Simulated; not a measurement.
Species: the samarium ion Sm61+. Configuration: 1s1.

All-electron calculation, non-relativistic Kohn-Sham, LB94 model potential, spin-polarised, spherical densities, point nucleus; open shells are filled with parallel spins first (spin-orbit coupling, left out, can overturn this in heavy ions); relativity is left out, which matters for an element this heavy. Program: a radial shooting solver on a logarithmic mesh with Libxc functionals.

Energy parts (hartree):
kinetic: 1919.9398
electron-nucleus: -3841.9390
Hartree: 19.3625
(The LB94 potential has no energy functional, so no total or exchange-correlation energy is given.)

Orbitals (lengths in bohr, moments of r in powers of bohr):
orbital,occ.,eigenvalue (hartree),<r^4>
1s up,1,-1916.595,1.528e-06
2s up,0,-478.1094,0.0001964
2p up,0,-477.8531,0.0001147

The highest occupied level is 1s up at -52153 eV. The spin density at the nucleus is 75789 e/bohr^3 (1s 75789).

Run time: the run behind this took 0.04 s of wall time on one thread (processor not recorded).
